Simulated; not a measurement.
One change: `CC(C)[Si]Cl` becomes `CC(C)BCl`.

PBE0-D4/def2-TZVP geometries, multiplicity 1. Each molecule was computed in one conformer, which needn't be the lowest.

| property | `CC(C)[Si]Cl` |
| --- | --- |
| HOMO–LUMO gap (PBE0/def2-TZVPP) / eV | 4.01 |
| LUMO energy (PBE/def2-TZVPP) / eV | -3.24 |
| LUMO energy (B3LYP/def2-TZVPP) / eV | -2.60 |
| size of the dipole moment (B3LYP/def2-TZVPP) / D | 1.89 |
| size of the dipole moment (ωB97M-V/def2-TZVPP) / D | 1.88 |
| LUMO energy (PBE0/def2-TZVPP) / eV | -2.43 |

Task: What does the change do to each property? (Estimate.)

Result: the program gave:
```
                                          property  `CC(C)BCl`  shift
              HOMO–LUMO gap (PBE0/def2-TZVPP) / eV        6.97   2.96
                 LUMO energy (PBE/def2-TZVPP) / eV       -2.19   1.05
               LUMO energy (B3LYP/def2-TZVPP) / eV       -1.42   1.18
  size of the dipole moment (B3LYP/def2-TZVPP) / D        1.29  -0.60
size of the dipole moment (ωB97M-V/def2-TZVPP) / D        1.28  -0.60
                LUMO energy (PBE0/def2-TZVPP) / eV       -1.20   1.23
```

With PBE0 the HOMO falls by 1.74 eV and the LUMO rises by 1.23 eV, so the gap widens by about 2.97 eV. PBE moves the HOMO by -1.46 eV and ωB97M-V by -1.94 eV. The zero-point energy changes by 33.4 kJ/mol with +3 modes. Dipoles are sizes alone; their direction can turn.

B3LYP here is the variant with VWN-RPA as its local correlation; programs differ in this.

Positive LUMOs are unbound, so they and the gaps depend on the basis.

Wall-clock times of runs on species here (12 to 13 atoms): PBE0-D4/def2-TZVPP single point (2 runs), 3.2 to 4.1 s each; B97M-V/def2-TZVPP single point (2 runs), 11 to 13 s each; wB97M-V/def2-TZVPP single point (2 runs), 13 to 15 s each; PBE0-D4/def2-TZVP relaxation (2 runs), 49 to 81 s each; PBE0-D4/def2-TZVP vibrational analysis (2 runs), 3.2 to 3.3 min each. They ran on 4 threads of Arm Neoverse V1. The hosts were shared with other jobs. The program was a development build.
